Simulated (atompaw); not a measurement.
# Pseudopotential generation for At: PAW (atompaw), PBE, scalar-relativistic.

```
Element                 : astatine
Generator               : atompaw 4.2.0.5
Type                    : PAW
Functional              : PBE
Relativity              : scalar-relativistic
Frozen core             : [Xe] 4f14 5d10
Valence charge          : 7
Reference configuration : 6s1.75 6p5.25
Partial waves           : 6s (bound): rc 1.55 bohr; 6s channel at 0.25 Ry: rc 1.75 bohr; 6p (bound): rc 1.75 bohr; 6p channel at 0.95 Ry: rc 1.75 bohr
Local potential         : troulliermartins scheme with l = 2 at -0.5 Ry, radius 1.15 bohr
Core correction         : smooth core density matched at 1.55 bohr
Augmentation charge     : besselshape compensation charge, radius 1.60 bohr; PAW radius 1.75 bohr; waves and projectors: custom polynom vanderbiltortho
```

All-electron outer shells of the reference configuration (PBE, scalar-relativistic, ld1.x):

| shell | level (eV) | outermost node (bohr) | outermost maximum (bohr) |
| --- | --- | --- | --- |
| 5p | -117.25 | 0.46 | 0.82 |
| 5d | -40.02 | 0.49 | 0.97 |
| 6s | -19.61 | 0.93 | 1.70 |
| 6p | -6.83 | 1.07 | 2.16 |

**Question.** Is a potential produced?

**Answer.** No. atompaw 4.2.0.5 stopped with "atompaw: The overlap operator has at least one negative eigenvalue!": the overlap operator built from these waves and projectors is not positive definite.

Timing: the atompaw run behind this lasted 6.3 s of wall time on one thread (processor not recorded).
